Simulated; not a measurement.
Reactions of `P[SiH2]CCl`.

Computed with an electronic-structure code on PBE0-D4/def2-TZVP structures; ΔE is electronic, products minus reactants. CCSD(T)/CBS adds triple-zeta CCSD(T) − MP2 to the extrapolated MP2 energy (def2 sets, frozen cores). This one scheme is used for every species. DFT in def2-TZVPP. For Br, Se outer-core shells are correlated without core-valence functions, which leaves a few kJ/mol of doubt a bond. Scalar relativity is left out up to krypton. Each species was taken in one conformer, which may not be the lowest.

| reaction | r2SCAN-D4 (kcal/mol) | PBE-D4 (kcal/mol) | CCSD(T)/CBS(def2) (kcal/mol) |
| --- | --- | --- | --- |
| `P[SiH2]CCl` + CH₃NH₂ → `CN[SiH2]CCl` + PH₃ | -6.9 | -4.7 | -7.6 |
| `P[SiH2]CCl` + HBr → `ClC[SiH2]Br` + PH₃ | -16.4 | -14.5 | -17.3 |
| `P[SiH2]CCl` + `COC[SeH]` → `P[SiH2][SeH]` + `COCCCl` | -17.8 | -16.5 | -18.7 |
| `P[SiH2]CCl` + HCl → `P[SiH2]Cl` + `CCl` | -24.7 | -23.2 | -23.9 |
| `P[SiH2]CCl` + `CO[SiH2]N` → `N[SiH2]CCl` + `CO[SiH2]P` | 3.7 | 3.9 | 3.9 |
| `P[SiH2]CCl` + HCl → `ClC[SiH2]Cl` + PH₃ | -18.4 | -16.1 | -18.4 |
| `P[SiH2]CCl` + `O[SiH3]` → `O[SiH2][SiH2]CCl` + PH₃ | 6.8 | 5.6 | 7.4 |
| `P[SiH2]CCl` + NH₃ → `NC[SiH2]P` + HCl | 5.5 | 5.3 | 5.6 |
| `P[SiH2]CCl` + `BN=C` → `C=NBCCl` + `[SiH3]P` | -2.4 | -2.0 | -2.4 |

Largest T1 diagnostic: 0.016, for `BN=C`.

Wall times of runs on species here (2 to 13 atoms): PBE-D4/def2-TZVPP single point (23 runs), 0.25 to 5.5 s each; PBE0-D4/def2-TZVP vibrational analysis (15 runs), 1.5 s to 4 min each. They ran on 2 to 4 threads of various AMD EPYC, Arm Neoverse and Intel Xeon processors (where recorded). Some hosts were shared with other jobs. The program was a development build.
